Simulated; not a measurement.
Input (PBE/def2-TZVP):

Input:
```yaml
crystal:
  periodic: [false, false, false]
  atoms:
    - {symbol: Hf, position_ang: [0.00062220, -0.00152625, -0.16617974]}
    - {symbol: F, position_ang: [1.69377076, -0.00684155, 0.67118886]}
    - {symbol: F, position_ang: [-1.69874835, 0.01905151, 0.65824903]}
basis:
  gaussian:
    orbitals: def2-TZVP
hamiltonian:
  xc: {name: PBE}
relax: {f_tol: 0.003, max_steps: 100}
```

Output:

```
Functional definition: PBE
integrals: 0.03 GiB planned
657 factors; their error is unknown
mean field: 0.21 GiB planned
mean field evaluation 1: about -6735.9589 eV, gradient 5.8e1 eV
mean field evaluation 2: about -6605.0938 eV, gradient 2.9e2 eV
mean field evaluation 4: about -6740.6501 eV, gradient 1.0e1 eV
mean field evaluation 8: about -6740.9386 eV, gradient 1.3e-1 eV
mean field evaluation 16: about -6740.9386 eV, gradient 8.3e-6 eV
mean field evaluation 32: about -6740.9386 eV, gradient 1.1e-5 eV
mean field -6740.93860443 eV, -247.7249245404 hartree, gradient 6.1e-6 eV, S^2 0.000000; 4 other end points of the search recorded, 0 dependent functions left out
the calculation of the forces begins
reference -6740.93865139 eV, -247.7249262662 hartree; 15, 15 occupied and 87, 87 virtual orbitals, 657 factors
relax step   1: F+E_penalty+E_count = -6740.93860443 eV  Δ(F+E_penalty+E_count) = +0.000e0 eV  max|allowed force component| = 8.650e-2 eV/Å  Δτ_max = 0.0000 Å  (126 SCF iters, accepted)
these checks for a lower state are left out or cut short: starts, cluster_reference, orbital_swaps, neighbouring_geometries, increment
integrals: 0.03 GiB planned
657 factors; their error is unknown
mean field: 0.21 GiB planned
mean field -6740.94160331 eV, -247.7250347472 hartree, gradient 2.2e-5 eV, S^2 0.000000; 0 other end points of the search recorded, 0 dependent functions left out
the calculation of the forces begins
reference -6740.94165021 eV, -247.7250364707 hartree; 15, 15 occupied and 87, 87 virtual orbitals, 657 factors
relax step   2: F+E_penalty+E_count = -6740.94160331 eV  Δ(F+E_penalty+E_count) = -2.999e-3 eV  max|allowed force component| = 6.240e-2 eV/Å  Δτ_max = 0.0169 Å  (31 SCF iters, accepted)
these checks for a lower state are left out or cut short: starts, cluster_reference, orbital_swaps, neighbouring_geometries, increment
integrals: 0.03 GiB planned
657 factors; their error is unknown
mean field: 0.22 GiB planned
mean field -6740.94464517 eV, -247.7251465338 hartree, gradient 1.4e-5 eV, S^2 0.000000; 0 other end points of the search recorded, 0 dependent functions left out
the calculation of the forces begins
reference -6740.94469167 eV, -247.7251482424 hartree; 15, 15 occupied and 87, 87 virtual orbitals, 657 factors
relax step   3: F+E_penalty+E_count = -6740.94464517 eV  Δ(F+E_penalty+E_count) = -3.042e-3 eV  max|allowed force component| = 4.622e-2 eV/Å  Δτ_max = 0.0499 Å  (36 SCF iters, accepted)
these checks for a lower state are left out or cut short: starts, cluster_reference, orbital_swaps, neighbouring_geometries, increment
integrals: 0.03 GiB planned
657 factors; their error is unknown
mean field: 0.21 GiB planned
mean field evaluation 64: about -6740.9508 eV, gradient 9.1e-3 eV
mean field -6740.94478494 eV, -247.7251516702 hartree, gradient 2.3e-5 eV, S^2 0.000000; 0 other end points of the search recorded, 0 dependent functions left out
the calculation of the forces begins
reference -6740.94483155 eV, -247.7251533828 hartree; 15, 15 occupied and 87, 87 virtual orbitals, 657 factors
relax step   4: F+E_penalty+E_count = -6740.94478494 eV  Δ(F+E_penalty+E_count) = -1.398e-4 eV  max|allowed force component| = 3.819e-2 eV/Å  Δτ_max = 0.0084 Å  (30 SCF iters, accepted)
these checks for a lower state are left out or cut short: starts, cluster_reference, orbital_swaps, neighbouring_geometries, increment
integrals: 0.03 GiB planned
657 factors; their error is unknown
mean field: 0.21 GiB planned
mean field -6740.94482809 eV, -247.7251532557 hartree, gradient 1.7e-5 eV, S^2 0.000000; 0 other end points of the search recorded, 0 dependent functions left out
the calculation of the forces begins
reference -6740.94487467 eV, -247.7251549677 hartree; 15, 15 occupied and 87, 87 virtual orbitals, 657 factors
relax step   5: F+E_penalty+E_count = -6740.94482809 eV  Δ(F+E_penalty+E_count) = -4.314e-5 eV  max|allowed force component| = 3.854e-4 eV/Å  Δτ_max = 0.0012 Å  (31 SCF iters, accepted)
integrals: 0.03 GiB planned
657 factors; their error is unknown
mean field: 0.21 GiB planned
mean field evaluation 96: about -6740.9448 eV, gradient 1.9e-5 eV
mean field -6740.94482809 eV, -247.7251532557 hartree, gradient 2.6e-5 eV, S^2 0.000000; 4 other end points of the search recorded, 0 dependent functions left out
the calculation of the forces begins
reference -6740.94487467 eV, -247.7251549677 hartree; 15, 15 occupied and 87, 87 virtual orbitals, 657 factors
Total energy: -6740.94487467 eV, -247.7251549677 hartree
Atom 0 at     0.000832    -0.002041    -0.222244 Å, force     0.000001    -0.000002    -0.000259 eV/Å
Atom 1 at     1.643615    -0.006202     0.699030 Å, force     0.000384    -0.000002     0.000131 eV/Å
Atom 2 at    -1.648802     0.018927     0.686472 Å, force    -0.000385     0.000004     0.000128 eV/Å
Dipole moment:     0.000877    -0.002150    -0.234105 e Å
```
